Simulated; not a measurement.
Results of a calculation; reference values are marked as such.
All-electron atom: Rh3+ in [Ar] 3d10 4s1 4p6 4d7 (not the ground configuration).

Code: a radial shooting solver on a logarithmic mesh with Libxc functionals. Model: scalar-relativistic Kohn-Sham, r2SCAN, spin-unpolarised, spherical densities, finite nucleus; meta-GGA in the generalised Kohn-Sham scheme; Fermi nuclear charge, rms radius 4.4945 fm.

Energy parts (eV):
total: -130056.941
kinetic: 134695.476
electron-nucleus: -312295.846
Hartree: 51286.938
exchange-correlation: -3743.510

Orbitals (lengths in bohr, moments of r in powers of bohr):
orbital,occ.,eigenvalue (eV),<r^2>
1s,2,-23127.87,0.001439
2s,2,-3401.419,0.02372
2p,6,-3049.944,0.01870
3s,2,-647.0051,0.1737
3p,6,-530.4179,0.1764
3d,10,-344.4929,0.1636
4s,1,-122.9716,1.068
4p,6,-89.5119,1.281
4d,7,-40.9744,2.112

The highest occupied level is 4d at -40.974 eV. The density falls to 0.001 e/bohr^3 at r = 3.16 bohr. Summed over all electrons, <r^2> = 26.74 bohr^2, which gives a Langevin (diamagnetic) susceptibility term of -21.2 x 10^-6 cm^3/mol. The electron density at the nucleus is 1.235e+05 e/bohr^3 (large components only).

The run behind this took 0.12 s of wall time on one thread (processor not recorded).
